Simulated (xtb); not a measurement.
xtb input (GFN2-xTB):

```bash
xtb mol.xyz --gfn 2 --sp --chrg -1 --uhf 1
```
mol.xyz:
```
4

Ta     0.02997588    -0.02547137     0.03885916
F      1.79808358    -0.25356820    -0.55367668
F     -1.03642662    -0.39363364     1.54104889
F     -1.00479466     0.85380294    -1.30256319
```

End of the output:

```
         :::::::::::::::::::::::::::::::::::::::::::::::::::::
         ::                     SUMMARY                     ::
         :::::::::::::::::::::::::::::::::::::::::::::::::::::
         :: total energy             -16.550222618531 Eh    ::
         :: gradient norm              0.064959217412 Eh/a0 ::
         :: HOMO-LUMO gap              0.268425621228 eV    ::
         ::.................................................::
         :: SCC energy               -16.559717811178 Eh    ::
         :: -> isotropic ES            0.189800303804 Eh    ::
         :: -> anisotropic ES         -0.012807850239 Eh    ::
         :: -> anisotropic XC          0.019796448661 Eh    ::
         :: -> dispersion             -0.001808196295 Eh    ::
         :: repulsion energy           0.009495192648 Eh    ::
         :: add. restraining           0.000000000000 Eh    ::
         :: total charge              -1.000000000000 e     ::
         :::::::::::::::::::::::::::::::::::::::::::::::::::::

           -------------------------------------------------
          |                Property Printout                |
           -------------------------------------------------

    * Orbital Energies and Occupations

         #    Occupation            Energy/Eh            Energy/eV
      -------------------------------------------------------------
         1        2.0000           -0.6085080             -16.5583
         2        2.0000           -0.5857035             -15.9378
         3        2.0000           -0.5802603             -15.7897
         4        2.0000           -0.3021960              -8.2232
         5        2.0000           -0.2839996              -7.7280
         6        2.0000           -0.2829084              -7.6983
         7        2.0000           -0.2804791              -7.6322
         8        2.0000           -0.2787608              -7.5855
         9        2.0000           -0.2739555              -7.4547
        10        2.0000           -0.2644518              -7.1961
        11        2.0000           -0.2635174              -7.1707
        12        2.0000           -0.2621355              -7.1331
        13        2.0000           -0.1251384              -3.4052
Note: The following floating-point exceptions are signalling: IEEE_DENORMAL
normal termination of xtb
        14        0.9945           -0.0638375              -1.7371 (HOMO)
        15        0.0055           -0.0539730              -1.4687 (LUMO)
        16                         -0.0155800              -0.4240
        17                          0.0038619               0.1051
        18                          0.2733304               7.4377
        19                          0.3232231               8.7953
        20                          0.8337580              22.6877
        21                          0.8851512              24.0862
      -------------------------------------------------------------
                  HL-Gap            0.0098645 Eh            0.2684 eV
             Fermi-level           -0.0766533 Eh           -2.0858 eV

     #   Z          covCN         q      C6AA      α(0)
     1  73 Ta       1.976     0.429   529.626    56.491
     2   9 F        0.659    -0.474    14.518     4.497
     3   9 F        0.659    -0.474    14.518     4.497
     4   9 F        0.658    -0.481    14.614     4.512

 Mol. C6AA /au·bohr⁶  :       1113.450405
 Mol. C8AA /au·bohr⁸  :     121584.707982
 Mol. α(0) /au        :         69.997733

Wiberg/Mayer (AO) data.
largest (>0.10) Wiberg bond orders for each atom

 ---------------------------------------------------------------------------
     #   Z sym  total        # sym  WBO       # sym  WBO       # sym  WBO
 ---------------------------------------------------------------------------
     1  73 Ta   2.716 --     2 F    0.907     3 F    0.907     4 F    0.901
     2   9 F    0.948 --     1 Ta   0.907
     3   9 F    0.948 --     1 Ta   0.907
     4   9 F    0.939 --     1 Ta   0.901
 ---------------------------------------------------------------------------

Topologies differ in total number of bonds
Writing topology from bond orders to xtbtopo.mol

molecular dipole:
                 x           y           z       tot (Debye)
 q only:        0.255      -0.217       0.331
   full:        0.211      -0.179       0.273       0.988
molecular quadrupole (traceless):
                xx          xy          yy          xz          yz          zz
 q only:       -4.489       2.331       6.617       3.215       4.048      -2.128
  q+dip:       -4.566       2.458       6.788       3.157       4.233      -2.222
   full:       -1.931       0.863       2.754       1.567       1.555      -0.823

           -------------------------------------------------
          | TOTAL ENERGY              -16.550222618531 Eh   |
          | GRADIENT NORM               0.064959217412 Eh/α |
          | HOMO-LUMO GAP               0.268425621228 eV   |
           -------------------------------------------------

------------------------------------------------------------------------
------------------------------------------------------------------------
 total:
 SCF:
```
